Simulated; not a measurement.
`C[Si](F)(Cl)Br` + H₂O → `C[Si](O)(F)Cl` + HBr at 500 K and 1 bar (formal hydrolysis of the Si–Br bond).

Program: an electronic-structure code. Geometries: PBE0-D4/def2-TZVP. ΔE: electronic, gas phase. CBS: MP2 limit from def2 TZ/QZ plus the TZ coupled-cluster correction, frozen cores. This one scheme is used for every species. For Br outer-core shells are correlated without core-valence functions, which leaves a few kJ/mol of doubt a bond. Scalar relativity is left out up to krypton. One conformer a species, not always the lowest.

```
         species  CCSD(T)/CBS energy (Eh)  H − E (kJ/mol)  S (J/(mol·K))
`C[Si](F)(Cl)Br`              -3462.01883           157.6          418.1
             H₂O                -76.37941            73.2          206.3
 `C[Si](O)(F)Cl`               -964.48585           193.4          407.9
             HBr              -2573.91920            30.5          213.7
```

H − E and S are ideal-gas, rigid-rotor, harmonic terms from PBE0-D4/def2-TZVP, for one conformer and one mirror image of each species. 1 Eh = 2625.50 kJ/mol, R = 8.31446 J/(mol·K).

Q: By hand: ΔE, ΔH, ΔS and ΔG.

A: ΔE = (-964.48585) + (-2573.91920) − (-3462.01883) − (-76.37941) = -0.00681 Eh = -17.9 kJ/mol. Δ(H − E) = 193.4 + 30.5 − 157.6 − 73.2 = -6.9, so ΔH = -24.8 kJ/mol. ΔS = 407.9 + 213.7 − 418.1 − 206.3 = -2.8 J/(mol·K). ΔG = -24.8 − 500 × (-2.8)/1000 = -23.4 kJ/mol.

Q: By hand: the equilibrium constant, and the temperature at which ΔG would vanish if ΔH and ΔS stayed fixed.

A: log₁₀ K = −ΔG/(RT ln 10) = 2.4. ΔG = 0 at ΔH/ΔS = 8857 K, far beyond where these terms or the molecules hold.

The number of gas molecules stays the same, so ΔS is small and ΔH decides. A doubt of 5 kJ/mol in ΔE shifts log₁₀ K by 0.5 here. Other conformers and mirror images would add mixing entropy, several J/(mol·K) or more a flexible species. These are equilibria of isolated gas molecules and say nothing of rates. Largest T1 diagnostic: 0.010 (customary marks: 0.02 for closed shells, 0.045 for open ones).

Wall-clock times of runs on species here (2 to 9 atoms): PBE0-D4/def2-TZVP relaxation (4 runs), 0.8 to 30 s each; PBE0-D4/def2-TZVP vibrational analysis (4 runs), 0.8 s to 2.5 min each. They ran on 2 to 4 threads of AMD EPYC 7R13 (where recorded). Some hosts were shared with other jobs. The program was a development build.
